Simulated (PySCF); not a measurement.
CaF, charge +1. Atoms are numbered in the order given.

```xyz
2

Ca     0.0000     0.0000    -0.5833
F      0.0000     0.0000     1.2962
```
Charge +1, spin multiplicity 1.

Coordinates come from a PBE-D3(BJ)/def2-TZVPD optimisation. The multiplicity is an assumed one; other spin states were not compared.

Calculation: r2SCAN/def2-TZVPD (PySCF).

Atomic charges (e):

| atom | meta-Löwdin | IAO |
|---|---|---|
| Ca1 | ? | 1.96 |
| F2 | ? | -0.96 |

Task: Complete the blanks. (An estimate is asked for; the answer gives what the named calculation found.)

Result: 
- Ca1, meta-Löwdin: 1.77
- F2, meta-Löwdin: -0.77
